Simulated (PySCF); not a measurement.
An unknown gives this computed stick spectrum. Theory: TDDFT B3LYP/def2-SVPD, vertical, gas phase, core orbitals frozen in the response in PySCF. Geometries: PBE0-D3(BJ)/def2-SVP, one conformer each.

```json
{"state": "S1", "E (eV)": "4.92", "f": "0.026", "main configurations (H = HOMO, L = LUMO)": "H→L (38%), H-1→L (35%), H→L+1 (17%)"}
{"state": "S2", "E (eV)": "5.44", "f": "0.162", "main configurations (H = HOMO, L = LUMO)": "H→L (48%), H-1→L (34%), H→L+1 (12%)"}
{"state": "S3", "E (eV)": "6.24", "f": "0.0000", "main configurations (H = HOMO, L = LUMO)": "H-2→L (97%)"}
{"state": "S4", "E (eV)": "6.36", "f": "0.423", "main configurations (H = HOMO, L = LUMO)": "H→L+1 (57%), H-1→L (27%), H-1→L+1 (9%)"}
{"state": "S5", "E (eV)": "6.55", "f": "0.454", "main configurations (H = HOMO, L = LUMO)": "H-1→L+1 (70%), H→L+1 (10%)"}
{"state": "S6", "E (eV)": "6.76", "f": "0.0005", "main configurations (H = HOMO, L = LUMO)": "H→L+3 (66%), H-1→L+3 (14%), H→L+2 (12%)"}
{"state": "S7", "E (eV)": "6.81", "f": "0.0068", "main configurations (H = HOMO, L = LUMO)": "H→L+2 (85%), H→L+3 (10%)"}
{"state": "S8", "E (eV)": "7.01", "f": "0.0010", "main configurations (H = HOMO, L = LUMO)": "H-1→L+2 (96%)"}
{"state": "S9", "E (eV)": "7.10", "f": "0.0001", "main configurations (H = HOMO, L = LUMO)": "H-4→L (89%)"}
{"state": "S10", "E (eV)": "7.31", "f": "0.0000", "main configurations (H = HOMO, L = LUMO)": "H-5→L (46%), H-1→L+3 (33%), H→L+3 (10%)"}
```

Question: Which candidate is it? All have the formula C8H7N.
A. `N#Cc1c(C)cccc1`
B. `N#CC1=C[C@@H]2C=C[C@H]1C2`
C. `C#CC1=C(N=C)C=CC1`
D. `C=C=C=CN1C=CC=C1`

Answer: A. Its S1, at 4.92 eV, is the highest among the candidates; the nearest of the others has S1 at 4.34 eV. S1 is HOMO→LUMO (38%), HOMO-1→LUMO (35%), HOMO→LUMO+1 (17%). Löwdin shares by element: HOMO carbon 65% or more (atoms not listed hold the other 35%); LUMO carbon 45% or more, nitrogen 13% (atoms not listed hold the other 42%). At the same level the other candidates give, for their lowest levels:
- `N#CC1=C[C@@H]2C=C[C@H]1C2`: 4.34 eV (f 0.013); 5.14 eV (f 0.051); 5.95 eV (f 0.019); 6.19 eV (f 0.084); 6.33 eV (f 0.010); HOMO -6.95, LUMO -1.87 eV
- `C=C=C=Cn1cccc1`: 3.74 eV (f 0.003); 4.22 eV (f 0.710); 4.36 eV (f 0.000); 4.73 eV (f 0.000); 5.40 eV (f 0.000); HOMO -6.04, LUMO -1.89 eV
- `C#CC1=C(N=C)C=CC1`: 3.50 eV (f 0.090); 4.39 eV (f 0.026); 4.48 eV (f 0.098); 4.95 eV (f 0.016); 5.26 eV (f 0.001); HOMO -5.83, LUMO -1.82 eV

Cost: 4 timed runs behind this (TDDFT B3LYP/def2-SVPD; inputs of 16 atoms) took 48 s to 3.8 min of wall time each, on one thread of Arm Neoverse N1 or Arm Neoverse V1 (where recorded). Some hosts were shared with other jobs, which can slow a run.
